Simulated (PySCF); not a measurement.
Here is a job for PySCF.
```python
from pyscf import gto, scf

mol = gto.Mole()
mol.atom = '''
    S    -0.00000000   -0.00000000   -0.95002097
    S     0.00000000    0.00000000    0.95002097
'''
mol.basis = '6-311+g(2d,p)'
mol.spin = 2
mol.verbose = 4
mol.build()

mf = scf.UHF(mol)
mf = mf.density_fit(auxbasis='def2-universal-jkfit')
mf.kernel()
mf.analyze()
```

### Question
What does this run give for the nuclear repulsion energy, number of basis functions, total energy, dipole moment, HOMO energy?

### Answer

```
Item                              Value
-------------------------  ------------
nuclear repulsion energy     71.2981 Eh
number of basis functions            70
total energy               -795.0765 Eh
dipole moment                    0.00 D
HOMO energy                   -10.37 eV
```

These values belong to the state on which the SCF converged, which isn't shown to be the lowest.
